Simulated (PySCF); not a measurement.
Molecule: SMILES C[n+]1csc(OC=O)c1, [C5H6NO2S]+.

Bonds (- single, = double, # triple, : aromatic): C1-N2, N2:C3, C3:S4, S4:C5, C5-O6, O6-C7, C7=O8, C5:C9, C9:N2. C1 carries H10, H11, H12; C3 carries H13; C7 carries H14; C9 carries H15. Formal charges: N2 +1.

Total charge +1.

Frames of a GFN2-xTB Langevin trajectory at 600 K; GIAO PBE0/pcSseg-1 shieldings in PySCF 2.14, gas phase, non-relativistic; equivalent atoms averaged within each frame.

Referencing at the same level of theory: ¹³C (σ = 186.93 ppm), ¹H (σ = 31.72 ppm) against TMS; ¹⁵N (σ = 267.73 ppm) vs NH3; ³³S (σ = 503.73 ppm) vs CS2; ¹⁷O (σ = 336.08 ppm) against H2O. The references are static minima.

Question: How do the shifts (ppm) fluctuate along the trajectory?

Answer: 
```csv
time (fs),C7,C5,C3,C9,C1,N2,S4,O8,O6,H15
250,158.7,157.9,157.9,132.3,39.5,225.1,258,471.7,222.2,8.66
425,156.3,165.3,178.1,149.9,40.9,250.0,395,441.7,225.9,6.99
625,161.8,176.8,158.3,137.5,31.8,225.8,332,487.1,260.9,8.08
800,164.5,159.9,154.2,145.6,47.5,245.7,312,489.8,235.0,9.62
1000,153.6,167.1,157.9,137.0,41.6,225.8,337,462.7,238.8,7.70
mean of frames,159.0,165.4,161.3,140.5,40.2,234.5,327,470.6,236.5,8.21
standard deviation,4.3,7.4,9.5,7.1,5.6,12.3,49,19.6,15.2,0.99
```

5 frames give an uncertainty of the mean of about the standard deviation over 2.2 at best, since frames this close in time may not be independent; classical motion lacks zero-point vibration, and the reference would need the same averaging.

Time and hardware: 5 timed runs behind this (PBE0/pcSseg-1 NMR shielding; inputs of 15 atoms) needed 21 to 22 s of wall time each (median 21 s), on one thread (processor not recorded).
